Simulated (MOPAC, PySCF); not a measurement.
Sn2O4 started as a ring, neutral singlet in the gas phase. The multiplicity was assumed; other spin states weren't computed. In the def2 sets core potentials replace the inner electrons of Sn.

Cartesian coordinates (Å):
```xyz
6

Sn     1.3611     0.0003     0.6185
Sn    -1.3611    -0.0003    -0.6185
O     -0.0036     1.3354     0.0074
O      0.0035    -1.3354    -0.0073
O      3.0282     0.0004     1.3760
O     -3.0281    -0.0005    -1.3761
```
Charge 0, multiplicity 1.

All levels are single points at this geometry (PBE0-D3(BJ)/def2-SVP); Pople sets use spherical d functions. Orbital energies aren't observables, and empty levels follow the basis.

B3LYP-D3(BJ)/def2-SVP in PySCF gives gap (eV) = 4.11.

Task: Estimate the gap (eV) from each of these levels: PBE-D3(BJ)/def2-SVP in PySCF; ωB97X-D3(BJ)/def2-SVP in PySCF; B3LYP/6-31G* (LANL2DZ on Sn) in PySCF; B3LYP/LANL2DZ in PySCF; BP86/6-31G* (LANL2DZ on Sn) in PySCF; M06-2X/6-31G* (LANL2DZ on Sn) in PySCF; PBE/6-31G* (LANL2DZ on Sn) in PySCF; SVWN5/6-31G* (LANL2DZ on Sn) in PySCF; HF/6-31G* (LANL2DZ on Sn) in PySCF; PM3 in MOPAC; PM6 in MOPAC; PM7 in MOPAC.

Result: 
```csv
level,gap (eV)
PBE-D3(BJ)/def2-SVP in PySCF,2.26
ωB97X-D3(BJ)/def2-SVP in PySCF,9.11
B3LYP/6-31G* (LANL2DZ on Sn) in PySCF,4.17
B3LYP/LANL2DZ in PySCF,4.01
BP86/6-31G* (LANL2DZ on Sn) in PySCF,2.31
M06-2X/6-31G* (LANL2DZ on Sn) in PySCF,7.14
PBE/6-31G* (LANL2DZ on Sn) in PySCF,2.29
SVWN5/6-31G* (LANL2DZ on Sn) in PySCF,2.28
HF/6-31G* (LANL2DZ on Sn) in PySCF,12.29
PM3 in MOPAC,9.58
PM6 in MOPAC,8.29
PM7 in MOPAC,8.77
```
